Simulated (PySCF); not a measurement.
Species: Zr(eta5-pyrrolyl)Cl3, C4H4Cl3NZr (singlet state).
Geometry (PBE0-D3(BJ)/def2-SVP, Å), atoms numbered from 1 in this order:
```xyz
13
C4H4Cl3NZr angstrom
Zr    -0.112   -0.311   -1.282
N     -0.747   -1.066    0.878
C     -1.211    0.214    0.839
C     -0.148    1.141    0.862
C      1.032    0.371    0.939
C      0.612   -0.975    0.955
H     -2.280    0.421    0.772
H     -0.224    2.226    0.806
H      2.058    0.735    0.953
H      1.233   -1.872    0.993
Cl     2.088   -0.320   -2.106
Cl    -1.138    1.539   -2.298
Cl    -1.133   -2.155   -2.289
```

Method: PySCF, PBE0-D3(BJ)/def2-SVP geometry optimisation, gas phase, def2 core potentials past Kr.

(1) Which atoms are bound to Zr1, and at what distances?

(2) List the angles at Zr1, the widest 15.

(3) Describe the arrangement about Zr1 in numbers.

(4) What are the other bond lengths?

(5) Give some angles away from the centre.

Answers

(1) 8 atoms: Cl13 2.336 Å, Cl12 2.348 Å, Cl11 2.349 Å, N2 2.374 Å, C6 2.442 Å, C3 2.446 Å, C5 2.589 Å, C4 2.590 Å. The nearest atom not counted as bound is H10, at 3.07 Å (others tie with it).

(2) 
```tsv
angle	degrees	distance of the outer atoms (Å)
C4–Zr1–Cl13	142.5	4.67
C5–Zr1–Cl13	140.4	4.64
C6–Zr1–Cl12	137.8	4.47
C3–Zr1–Cl11	136.6	4.45
N2–Zr1–Cl11	124.6	4.18
N2–Zr1–Cl12	121.9	4.13
C5–Zr1–Cl12	110.9	4.07
C3–Zr1–Cl13	110.3	3.92
C6–Zr1–Cl13	108.1	3.87
C4–Zr1–Cl11	107.8	3.99
Cl11–Zr1–Cl12	105.1	3.73
Cl11–Zr1–Cl13	104.8	3.71
Cl12–Zr1–Cl13	104.1	3.69
C6–Zr1–Cl11	92.5	3.46
N2–Zr1–Cl13	91.4	3.37
```

(3) Angles from 31.6° to 142.5°. Some of the bound atoms are bonded to each other. The Zr–C distances aren't all alike: 2.442 to 2.590 Å. The Zr–Cl distances aren't all alike: 2.336 to 2.349 Å.

(4) N2–C3, N2–C6 1.363 Å; C3–C4, C5–C6 1.410 Å; C4–C5 1.412 Å. (A selection.)

(5) Zr1–N2–C3 76.5°, C3–N2–C6 106.2°, Zr1–C3–N2 70.7°, Zr1–C3–C4 79.4°, N2–C3–C4 111.1°, Zr1–C4–C3 68.2°, Zr1–C4–C5 74.2°, C3–C4–C5 105.8°.

Point group: near Cs, missed by 0.16 Å at most; the miss may be what the optimiser left on a soft mode. Charge 0, singlet. Whether it is a minimum is left open (no frequencies).

Time and hardware: the PBE0-D3(BJ)/def2-SVP geometry optimisation behind this (13 atoms in its input) took 12 min on one thread of Intel Xeon at 2.5 GHz, with a peak memory of 0.79 GiB. The host was shared with other jobs.
